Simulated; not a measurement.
`FBCF` + NH₃ → `NBCF` + H–F  (ligand exchange at a B–F bond)

Program: an electronic-structure code. Geometries: PBE0-D4/def2-TZVP. ΔE: electronic, gas phase. CBS: MP2 limit from def2 TZ/QZ plus the TZ coupled-cluster correction, frozen cores. This one scheme is used for every species. DFT in def2-TZVPP. One conformer a species, not always the lowest.

```tsv
species	RPA@PBE/def2-TZVPP energy (Eh)
`FBCF`	-264.49017
NH₃	-56.59828
`NBCF`	-220.63142
H–F	-100.45915
```

(1) Work out ΔE.

Largest T1 diagnostic among the species: 0.012.

Answers

(1) ΔE = (-220.63142) + (-100.45915) − (-264.49017) − (-56.59828) = -0.00212 Eh = -0.06 eV. CCSD(T)/CBS gives -0.12 eV.

Leaving LDA and LC-ωPBE aside and taking each functional with its dispersion term where it has one, the values, not all of them listed here, spread over 0.15 eV, from revPBE-D4 to B97M-V. LDA lies −0.12 eV from PBE without D4. The D4 term adds −0.04 eV with B3LYP and −0.02 eV with PBE0; it sums over pairs of atoms, weighted by their polarisabilities, and B3LYP, whose exchange is more repulsive, gets the larger term.

B3LYP here is the variant with VWN-RPA as its local correlation; programs differ in this.

Wall times of runs on species here (2 to 9 atoms): revPBE-D4/def2-TZVPP single point (4 runs), 0.15 to 2.2 s each; PBE0-D4/def2-TZVP vibrational analysis (4 runs), 1.2 s to 1.7 min each. They ran on 2 threads of AMD EPYC 7R13 or Arm Neoverse V1 (where recorded). Some hosts were shared, so the times are rough. The program was a development build.
